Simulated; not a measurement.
All-electron atom: the bohrium ion Bh2+ in [Rn] 5f14 6d4 7s0.75 6f0.25 (fractional occupations, a model configuration). Method: Dirac Kohn-Sham, Wu-Cohen GGA, spin-unpolarised, spherical densities, point nucleus; open shells fill j = l - 1/2 first; computed with a radial shooting solver on a logarithmic mesh with Libxc functionals.

Normalised radial functions P(r) = r R(r) (large component), r in bohr:

```
   r/bohr * 7s1/2, o 6d5/2, + 6f5/2 (the largest magnitude, 0.745, reaches the edge; | marks zero, & curves that meet)
 0.003034                             & *
 0.005023                             & *
 0.008314                             &*
  0.01387                            *&
  0.02297                          *  +o
  0.03832                           * +   o
  0.06343                             +  *  o
   0.1058                             |+ *o
   0.1752                      o*     | +
     0.29                        o    |+*
   0.4839                           + |     *      o
   0.8011               *           + o
    1.337   o                         | +  *
    2.213    o                        |       +                  *
    3.692                    o        |             &
    6.112                            o| *            +
    10.12                             &      +
    16.88                             &+
```

7s1/2: eigenvalue -23.414 eV, 6 radial nodes at r = 0.0112, 0.0487, 0.126, 0.273, 0.561, 1.24 bohr, <r> = 2.56 bohr, 90 % of the charge inside 3.65 bohr. 6d5/2 (empty): eigenvalue -21.303 eV, 3 radial nodes at r = 0.129, 0.331, 0.799 bohr, <r> = 2.02 bohr, 90 % of the charge inside 3.03 bohr. 6f5/2: eigenvalue -5.223 eV, 2 radial nodes at r = 0.319, 1.10 bohr, <r> = 5.92 bohr, 90 % of the charge inside 8.97 bohr.

Run time: the run behind this took 0.2 s of wall time on one thread (processor not recorded).
